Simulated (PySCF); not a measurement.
A PySCF script (with the pyscf-properties extension) for the NMR shieldings of `InChI=1S/C3H9B2N2P/c1-2-3-4(8)5(6)7/h1H,3,6-8H2`, on a GFN2-xTB geometry:

```python
import basis_set_exchange as bse
import numpy as np
from pyscf import gto, dft
from pyscf.prop import nmr

atoms = """
C     2.708686    1.485471    0.520773
C     2.076939    0.792806   -0.224544
C     1.336627   -0.065181   -1.122849
B    -0.121095   -0.504599   -0.649376
P    -0.931883   -1.802995   -1.765226
B    -0.997091    0.207513    0.592089
N    -2.396621    0.358190    0.478255
N    -0.398854    0.628289    1.794408
H     3.255123    2.101227    1.170795
H     1.968993   -0.928728   -1.362939
H     1.205458    0.475797   -2.069793
H    -1.612630   -2.544888   -0.816626
H     0.101173   -2.715620   -1.899614
H    -2.915874    0.075746   -0.333683
H    -2.970412    0.796081    1.179018
H    -0.909364    1.037465    2.558439
H     0.593826    0.615456    1.940963
"""
names = dict.fromkeys(["C", "B", "P", "N", "H"], "pcSseg-1")
basis = {el: gto.basis.parse(bse.get_basis(n, elements=[el], fmt="nwchem")) for el, n in names.items()}
mol = gto.M(atom=atoms, basis=basis, charge=0, verbose=0)
mf = dft.RKS(mol, xc="PBE0")
mf.grids.level = 2
mf.grids.alignment = dft.numint.BLKSIZE   # the property module wants whole blocks of grid points
mf.conv_tol = 1e-9
mf.kernel()

calc = nmr.RKS(mf)   # GIAO
C = mf.mo_coeff
Co = C[:, mf.mo_occ > 0]
resp = mf.gen_response(singlet=True, hermi=2)
def vind(x):   # induced exchange potential for any number of trial vectors
    d = np.einsum("pi,xij,qj->xpq", C, 2 * x.reshape(-1, C.shape[1], Co.shape[1]), Co, optimize=True)
    return np.einsum("xpq,pi,qj->xij", resp(d - d.transpose(0, 2, 1)), C, Co, optimize=True).ravel()
mo1, _ = nmr.rhf.solve_mo1(calc, with_cphf=vind)
sigma = calc.kernel(mo1)
for i, s in enumerate(sigma):   # ppm
    w = np.linalg.eigvalsh((s + s.T) / 2)
    print("%2d %-2s iso %8.1f  s11 %8.1f  s22 %8.1f  s33 %8.1f" % (i, mol.atom_pure_symbol(i), w.mean(), *w))
```

Q: What are the results?

A: 
```
 0 C  iso    113.9  s11     44.2  s22     45.3  s33    252.3
 1 C  iso     96.4  s11     -8.0  s22      6.3  s33    291.1
 2 C  iso    162.5  s11    143.1  s22    166.6  s33    177.7
 3 B  iso     -5.9  s11   -105.8  s22    -45.6  s33    133.8
 4 P  iso    495.3  s11    403.1  s22    467.1  s33    615.7
 5 B  iso     75.1  s11     45.0  s22     61.7  s33    118.5
 6 N  iso    193.3  s11    140.2  s22    199.8  s33    240.1
 7 N  iso    191.5  s11    136.4  s22    212.6  s33    225.4
 8 H  iso     30.3  s11     24.8  s22     25.8  s33     40.5
 9 H  iso     28.6  s11     22.4  s22     29.4  s33     33.9
10 H  iso     29.0  s11     22.9  s22     29.9  s33     34.2
11 H  iso     28.7  s11     23.8  s22     27.7  s33     34.5
12 H  iso     29.1  s11     24.3  s22     27.6  s33     35.5
13 H  iso     29.2  s11     22.7  s22     28.3  s33     36.7
14 H  iso     29.3  s11     23.7  s22     26.8  s33     37.3
15 H  iso     29.1  s11     23.7  s22     27.1  s33     36.7
16 H  iso     28.1  s11     20.2  s22     26.7  s33     37.4
```

These numbers come from an equivalent density-fitted implementation of the same equations, which agrees with the script to about 0.01 ppm for H and up to a few tenths of a ppm for heavy atoms, so last digits may differ.

Size and cost of the density-fitted run: 188 basis functions, 30 s wall time on 1 thread of an Arm Neoverse V1, shared host; peak memory 0.84 GiB.
